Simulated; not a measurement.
Geometry (Å), basis def2-TZVPD:
```xyz
17

C      2.46081    -0.22211     0.11833
C      1.06657    -0.68773    -0.14427
C      0.01883     0.20856    -0.29968
C      0.08860     1.60102    -0.26878
C     -1.36740    -0.39584    -0.46969
C     -2.16303    -0.45531     0.84043
H      3.16283    -1.06117     0.18959
H      2.84023     0.45239    -0.67295
H      2.55994     0.36318     1.05422
H      0.86976    -1.75418    -0.16418
H      1.01694     2.12739    -0.08483
H     -0.79828     2.20367    -0.43191
H     -1.93579     0.19057    -1.20163
H     -1.27459    -1.40860    -0.87620
H     -2.28984     0.54753     1.25223
H     -1.62140    -1.05115     1.57898
H     -3.15610    -0.90114     0.69863
```

Output of a run of the program:

```
Functional definition: B97M-V
integrals: 0.31 GiB planned
1605 factors; their error is unknown
0.54 GiB of the device are held for the grids
1.85 GiB of device memory are held for the factors and their scratch space
mean field: 2.87 GiB planned
mean field evaluation 1: about -6390.4939 eV, gradient 6.9e1 eV
mean field evaluation 2: about -6335.6488 eV, gradient 1.4e2 eV
mean field evaluation 4: about -6402.9005 eV, gradient 1.1e1 eV
mean field evaluation 8: about -6403.1756 eV, gradient 2.9e-1 eV
mean field evaluation 16: about -6403.1051 eV, gradient 1.5e-3 eV
mean field -6403.10506423 eV, -235.3097709299 hartree, gradient 6.5e-5 eV, S^2 0.000000; 1 other end points of the search recorded, 0 dependent functions left out
the calculation of the forces begins
reference -6403.10515828 eV, -235.3097743862 hartree; 24, 24 occupied and 297, 297 virtual orbitals, 1605 factors
Total energy: -6403.10515828 eV, -235.3097743862 hartree
Atom 0 at     2.460815    -0.222113     0.118327 Å, force    -0.193503    -0.085639    -0.037474 eV/Å
Atom 1 at     1.066567    -0.687732    -0.144269 Å, force     0.095640     0.130037     0.036561 eV/Å
Atom 2 at     0.018828     0.208558    -0.299682 Å, force    -0.121493    -0.067202    -0.020108 eV/Å
Atom 3 at     0.088603     1.601018    -0.268777 Å, force     0.017650    -0.137487     0.007098 eV/Å
Atom 4 at    -1.367396    -0.395839    -0.469692 Å, force     0.098996     0.073372     0.152647 eV/Å
Atom 5 at    -2.163033    -0.455308     0.840434 Å, force     0.108568     0.023581    -0.152206 eV/Å
Atom 6 at     3.162835    -1.061171     0.189590 Å, force    -0.082396     0.112550    -0.007870 eV/Å
Atom 7 at     2.840233     0.452392    -0.672952 Å, force    -0.025292    -0.044689     0.072970 eV/Å
Atom 8 at     2.559941     0.363177     1.054218 Å, force     0.002087    -0.027038    -0.075714 eV/Å
Atom 9 at     0.869758    -1.754177    -0.164177 Å, force     0.005328     0.057754    -0.006186 eV/Å
Atom 10 at     1.016940     2.127392    -0.084826 Å, force    -0.057918    -0.029846    -0.003543 eV/Å
Atom 11 at    -0.798278     2.203674    -0.431910 Å, force     0.056331    -0.046835     0.017449 eV/Å
Atom 12 at    -1.935793     0.190571    -1.201627 Å, force     0.035587    -0.045975     0.059201 eV/Å
Atom 13 at    -1.274591    -1.408604    -0.876199 Å, force    -0.007163     0.075244     0.035626 eV/Å
Atom 14 at    -2.289842     0.547527     1.252232 Å, force     0.010798    -0.110166    -0.036029 eV/Å
Atom 15 at    -1.621398    -1.051147     1.578981 Å, force    -0.062418     0.066013    -0.068252 eV/Å
Atom 16 at    -3.156103    -0.901136     0.698625 Å, force     0.119197     0.056327     0.025832 eV/Å
Dipole moment:    -0.466663    -0.439203     0.148390 e Å
```

Q: Write an input that produces this run.

A: This is not unique; one that fits is 
Input:
```yaml
crystal:
  periodic: [false, false, false]
  atoms:
    - {symbol: C, position_ang: [2.46081496, -0.22211342, 0.11832726]}
    - {symbol: C, position_ang: [1.06656662, -0.68773153, -0.14426914]}
    - {symbol: C, position_ang: [0.01882799, 0.20855773, -0.29968199]}
    - {symbol: C, position_ang: [0.08860276, 1.60101801, -0.26877716]}
    - {symbol: C, position_ang: [-1.36739594, -0.39583920, -0.46969187]}
    - {symbol: C, position_ang: [-2.16303324, -0.45530780, 0.84043394]}
    - {symbol: H, position_ang: [3.16283481, -1.06117091, 0.18959000]}
    - {symbol: H, position_ang: [2.84023324, 0.45239150, -0.67295246]}
    - {symbol: H, position_ang: [2.55994069, 0.36317708, 1.05421764]}
    - {symbol: H, position_ang: [0.86975817, -1.75417714, -0.16417683]}
    - {symbol: H, position_ang: [1.01693985, 2.12739204, -0.08482585]}
    - {symbol: H, position_ang: [-0.79827847, 2.20367412, -0.43190981]}
    - {symbol: H, position_ang: [-1.93579265, 0.19057141, -1.20162745]}
    - {symbol: H, position_ang: [-1.27459103, -1.40860440, -0.87619945]}
    - {symbol: H, position_ang: [-2.28984196, 0.54752691, 1.25223216]}
    - {symbol: H, position_ang: [-1.62139794, -1.05114711, 1.57898081]}
    - {symbol: H, position_ang: [-3.15610340, -0.90113604, 0.69862509]}
basis:
  gaussian:
    orbitals: def2-TZVPD
hamiltonian:
  xc: {name: B97M-V}
total_charge: -1
output: {forces: true}
```
